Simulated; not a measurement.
Reactions of C3H3FOS (`C#CC(O)(F)S`).

Gas-phase electronic energies from the program, PBE0-D4/def2-TZVP geometries. CBS: MP2 limit from def2 TZ/QZ plus the TZ coupled-cluster correction, frozen cores. This one scheme is used for every species, atoms too. For atomizations the MP2-based limit and the directly extrapolated one differ by several kJ/mol either way, and by 10 to 25 for some Ge, Se and Sn compounds, so smaller differences from it don't rank the levels. Functionals use def2-TZVPP. B3LYP here is the variant with VWN-RPA as its local correlation; programs differ in this. No spin–orbit coupling; open shells (•) take unrestricted orbitals. Spin–orbit coupling would lower the free atoms: a little for C, F, O, S. Each species was taken in one conformer, which may not be the lowest.

```csv
reaction,CCSD/CBS(def2) (kJ/mol),B3LYP-D4 (kJ/mol),ωB97X-V (kJ/mol),CCSD(T)/CBS(def2) (kJ/mol)
`C#CC(O)(F)S` + NH₃ → `C#CC(N)(F)S` + H₂O,-8,-5,-3,-8
`C#CC(O)(F)S` + H₂ → `C#CC(O)S` + H–F,-88,-73,-69,-84
`C#CC(O)(F)S` → 3 C• + F• + 3 H• + O• + S•,3544,3620,3638,3633
`C#CC(O)(F)S` + NH₃ → `NC(O)(F)S` + `C#C`,-13,-8,-16,-11
`C#CC(O)(F)S` + SiH₄ → `OC(F)([SiH3])S` + `C#C`,-19,-14,-14,-18
```

Largest T1 diagnostic: 0.013, for `C#C`.

Wall-clock times of runs on species here (2 to 10 atoms): PBE0-D4/def2-TZVPP single point (11 runs), 0.05 to 3.8 s each; PBE0-D4/def2-TZVP vibrational analysis (9 runs), 0.15 s to 2.9 min each. They ran on 2 to 4 threads of various AMD EPYC, Arm Neoverse and Intel Xeon processors (where recorded). Some hosts were shared with other jobs. The program was a development build.
